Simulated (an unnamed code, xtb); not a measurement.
# C4H3ClF2O: 10 structures ranked

10 gas-phase structures of C4H3ClF2O, from a drawn sample of its isomers (lower ones may exist). Each was relaxed with GFN2-xTB; where two conformers were screened, the lower at r2SCAN-D4/def2-SVP is listed:

A. `F[C@@H]1C=C(Cl)[C@H](F)O1`, a singlet
B. `FC1=C(Cl)CO[C@@H]1F`, a singlet
C. `O=C=C(F)C[C@H](F)Cl`, a singlet
D. `O=C1[C@@H](F)[C@@H](Cl)[C@H]1F`, a singlet
E. `O=CC/C(F)=C(/F)Cl`, a singlet
F. `FC1=C(Cl)C[C@H](F)O1`, a singlet
G. `O=C=C(CCl)C(F)F`, a singlet
H. `O=C/C(CF)=C(/F)Cl`, a singlet
I. `C/C(F)=C(\F)C(=O)Cl`, a singlet
J. `O=CCC(Cl)=C(F)F`, a singlet

**Question.** Make a reasoned guess at their ranking by r2SCAN-D4/def2-SVP single-point energy.

**Answer.** Calculated order at r2SCAN-D4/def2-SVP: I (0.0), A (5.0), F (7.7), G (8.2), B (14.0), H (15.6), J (16.4), E (23.0), D (25.7), C (28.7) kcal/mol. Less than 1 kcal/mol parts F and G; H and J, so the order within those pairs means little. CCSD(T)/def2-SVP + ΔMP2/def2-TZVPP after further relaxation puts A lowest instead.

Energies above the lowest of each column, in kcal/mol; the last columns are at B3LYP/def2-SVP geometries and were run for some of them only (a dash: not run or not comparable):

| structure | GFN2-xTB | HF/STO-3G | r2SCAN-D4/def2-SVP | B3LYP/def2-SVP | CCSD(T)/def2-SVP + ΔMP2/def2-TZVPP |
| --- | --- | --- | --- | --- | --- |
| I | 11.9 | 24.4 | 0.0 | 0.0 | 5.3 |
| A | 2.7 | 9.1 | 5.0 | 4.8 | 0.0 |
| F | 0.0 | 0.0 | 7.7 | 7.9 | 5.7 |
| G | 16.7 | 34.7 | 8.2 | 5.3 | 5.4 |
| B | 7.1 | 10.8 | 14.0 | 13.4 | – |
| H | 25.2 | 41.6 | 15.6 | 13.7 | – |
| J | 25.2 | 34.4 | 16.4 | – | – |
| E | 29.3 | 40.4 | 23.0 | – | – |
| D | 27.0 | 22.0 | 25.7 | – | – |
| C | 28.6 | 46.6 | 28.7 | – | – |

CCSD(T)/def2-SVP + ΔMP2/def2-TZVPP puts A lowest of those it was run on; GFN2-xTB picks F, HF/STO-3G picks F, r2SCAN-D4/def2-SVP picks I, B3LYP/def2-SVP picks I. CCSD(T)/def2-SVP + ΔMP2/def2-TZVPP orders those it was run on as A (0.0), I (5.3), G (5.4), F (5.7) kcal/mol. Less than 1 kcal/mol parts I and G; G and F, so the order within those pairs means little. Flexible structures stand in one conformer each, not always the lowest. Frequencies (GFN2-xTB) were run for A, F, G, I alone. The ΔMP2 step shifts differences by up to 5.4 kcal/mol, which makes them less sure. ΔMP2 is the change of the MP2 energy from the smaller to the larger basis.

Over these structures GFN2-xTB departs from r2SCAN-D4/def2-SVP by 6.1 kcal/mol on average once a common shift is removed. The r2SCAN-D4/def2-SVP energy: about 1.9 s on a shared host (unnamed code).

Hardware used for the timed runs behind this: 4 threads of Arm Neoverse V1. The machines were shared, and the unnamed code was a development build.
